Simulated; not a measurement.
The numbers below are computed, except where a source is named.
Species: K3.5+. Configuration: [Ne] 3s2 3p(up 2, down 1.5) (fractional occupations, a model configuration). Level of theory: non-relativistic Kohn-Sham, PBEsol, spin-polarised, spherical densities, point nucleus (a radial shooting solver on a logarithmic mesh with Libxc functionals).

Unscreened Slater integrals over Kohn-Sham orbitals (eV). They are taken over the spin-up orbitals.

F0(3p,3p): 19.368
F2(3p,3p): 9.8589
F0(3p,3s): 19.937
G1(3p,3s): 13.354
F0(3p,2p): 26.160
F2(3p,2p): 5.0675
G0(3p,2p): 2.0404
G2(3p,2p): 2.0900
F0(3s,3s): 20.569
F0(3s,2p): 27.228
G1(3s,2p): 2.2390
F0(2p,2p): 71.062
F2(2p,2p): 33.174

Derived for the open shells (J is the average intra-shell exchange parameter used in DFT+U). 3p: J = F2/5 = 1.972 eV.

Cost: the calculation behind this took 0.08 s (wall time) on one thread (processor not recorded).
